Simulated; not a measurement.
Trend from Be to Ra: ionisation energy by Delta-SCF between NIST ground configurations, and size. All-electron calculation, Dirac Kohn-Sham, PBE, spin-unpolarised, spherical densities, point nucleus. Program: a radial shooting solver on a logarithmic mesh with Libxc functionals.

[
 {"species": "Be", "configuration": "[He] 2s2", "IE (eV)": "9.551", "NIST (eV)": "9.323", "kind": "exp.", "outermost": "2s1/2", "<r> outermost (bohr)": "2.60"},
 {"species": "Mg", "configuration": "[Ne] 3s2", "IE (eV)": "7.960", "NIST (eV)": "7.646", "kind": "exp.", "outermost": "3s1/2", "<r> outermost (bohr)": "3.15"},
 {"species": "Ca", "configuration": "[Ar] 4s2", "IE (eV)": "6.309", "NIST (eV)": "6.113", "kind": "exp.", "outermost": "4s1/2", "<r> outermost (bohr)": "4.02"},
 {"species": "Sr", "configuration": "[Kr] 5s2", "IE (eV)": "5.885", "NIST (eV)": "5.695", "kind": "exp.", "outermost": "5s1/2", "<r> outermost (bohr)": "4.33"},
 {"species": "Ba", "configuration": "[Xe] 6s2", "IE (eV)": "5.361", "NIST (eV)": "5.212", "kind": "exp.", "outermost": "6s1/2", "<r> outermost (bohr)": "4.79"},
 {"species": "Ra", "configuration": "[Rn] 7s2", "IE (eV)": "5.442", "NIST (eV)": "5.278", "kind": "exp.", "outermost": "7s1/2", "<r> outermost (bohr)": "4.74"}
]

Reference values: NIST Atomic Spectra Database (measured). Spin polarisation and multiplet splitting are left out, so open shells lie too high by an amount that depends on their filling. Nuclear size, the Breit interaction and QED, all absent here, shift the 1s and 2s values of heavy ions.

Beside tabulated values, note that spin-unpolarised runs miss the spin-polarisation part of the exchange energy of open shells.

Timing: 12 timed runs behind this took 0.03 to 0.2 s of wall time each (median 0.09 s), on one thread (processor not recorded).
